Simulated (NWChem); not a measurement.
```json
[
 {"": "A", "SMILES": "O(C)BC", "formula": "C2H7BO", "geometry optimised at": "PBE0/def2-SVP"},
 {"": "B", "SMILES": "CB(C)O", "formula": "C2H7BO", "geometry optimised at": "PBE0/def2-SVP"},
 {"": "C", "SMILES": "C(=C=CN)B(F)F", "formula": "C3H4BF2N", "geometry optimised at": "PBE0/def2-SVP"},
 {"": "D", "SMILES": "CO[Si]OC", "formula": "C2H6O2Si, singlet", "geometry optimised at": "PBE0/def2-SVP"}
]
```

Rank by dipole moment, lowest first, as NWChem gives it at LDA (Slater exchange, VWN5)/def2-SVP. Flexible species stand in one conformer each, which need not be the lowest.

A (1.07 D), B (1.45 D), D (1.81 D), C (2.86 D)
